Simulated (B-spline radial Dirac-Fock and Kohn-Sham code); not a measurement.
**Scattering functions of Xe⁴⁺**

System: xenon as Xe⁴⁺, configuration 1s2 2s2 2p6 3s2 3p6 3d10 4s2 4p6 4d10 5s2 5p2, inside a Watson sphere of charge -4 and radius 2.7 Å (a model of the Madelung potential; inside it an electron's potential energy is raised by 21.3 eV).

Method: relativistic Hartree-Fock (Dirac-Fock) wave functions, averaged over the configuration. Computed with a radial B-spline solver. f₀ is the Fourier transform of the spherical electron density, S the Waller-Hartree incoherent function, and s = sin θ/λ.

| s (Å⁻¹) | f₀ | S |
| --- | --- | --- |
| 0 | 50.000 | 0.000 |
| 0.05 | 49.438 | 0.624 |
| 0.1 | 47.867 | 2.247 |
| 0.15 | 45.581 | 4.336 |
| 0.2 | 42.926 | 6.450 |
| 0.25 | 40.188 | 8.401 |
| 0.3 | 37.543 | 10.173 |
| 0.35 | 35.070 | 11.805 |
| 0.4 | 32.786 | 13.335 |
| 0.45 | 30.686 | 14.786 |
| 0.5 | 28.760 | 16.168 |
| 0.6 | 25.414 | 18.768 |
| 0.7 | 22.718 | 21.193 |
| 0.8 | 20.602 | 23.450 |
| 0.9 | 18.943 | 25.498 |
| 1 | 17.599 | 27.304 |
| 1.1 | 16.447 | 28.866 |
| 1.2 | 15.398 | 30.215 |
| 1.4 | 13.433 | 32.442 |
| 1.6 | 11.588 | 34.270 |
| 1.8 | 9.936 | 35.844 |
| 2 | 8.553 | 37.224 |
| 2.5 | 6.314 | 40.004 |
| 3 | 5.230 | 42.062 |
| 3.5 | 4.565 | 43.624 |
| 4 | 3.989 | 44.832 |
| 5 | 2.933 | 46.495 |
| 6 | 2.149 | 47.484 |

f₀ starts at the number of electrons, 50, and has fallen to half at s ≈ 0.62 Å⁻¹. The sum of ⟨r²⟩ over the electrons is 31.07 bohr².
